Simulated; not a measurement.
Results at the PBE0-D4/def2-TZVP geometry: HOMO–LUMO gap (PBE/def2-TZVPP) 4.68 eV; size of the dipole moment (ωB97M-V/def2-TZVPP) 1.88 D; LUMO energy (ωB97M-V/def2-TZVPP) 0.95 eV.

Each molecule was computed in one conformer, which needn't be the lowest.

(1) Which molecule gave them?
A. `NC(F)(F)N[SiH3]`
B. `B/C=C(/N)F`
C. `[CH3][Zn][CH2]F`
D. `NC1(F)C=C1`

Results:

(1) C. The others give `B/C=C(/N)F`: 3.89, 4.78, 0.92; `NC1(F)C=C1`: 4.71, 1.06, 1.98; `NC(F)(F)N[SiH3]`: 6.05, 1.36, 1.93.

Wall-clock times of runs on species here: PBE0-D4/def2-TZVP vibrational analysis (2 runs), 2.5 to 5.1 min each. They ran on 2 threads of Arm Neoverse V1 or Intel Xeon Platinum 8259CL. Shared hosts; development build.
